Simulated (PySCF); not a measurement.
Ga2(mu-Cl)2(H)4 (Cl2Ga2H4), SMILES [Cl][GaH2].[Cl][GaH2] (of the two monomers; the molecule is their bridged dimer), neutral, multiplicity 1.

Geometry optimised at B3LYP-D3(BJ)/def2-SVP. The isomer is the one that the SMILES or the coordinates give; other isomers of the formula were not compared.

These are PySCF with C-PCM-PBE0/def2-SVP values and carry that method's errors.

The values are the electrostatic part of the solvation free energy, E(continuum) − E(gas) at the gas-phase geometry, in a cavity of scaled van der Waals radii (PySCF's table); cavitation and dispersion terms are not included. A continuum can't describe solvent molecules that bind to the metal. In vacuum the orbital gap is 7.47 eV. The dipole moment in vacuum is 0.01 D.

```csv
solvent,ε,ΔG(elec) (kcal/mol),dipole (D),gap (eV)
water,78.36,-2.3,0.01,7.61
ethylethanoate,5.99,-1.9,0.01,7.59
chloroform,4.71,-1.8,0.01,7.58
```
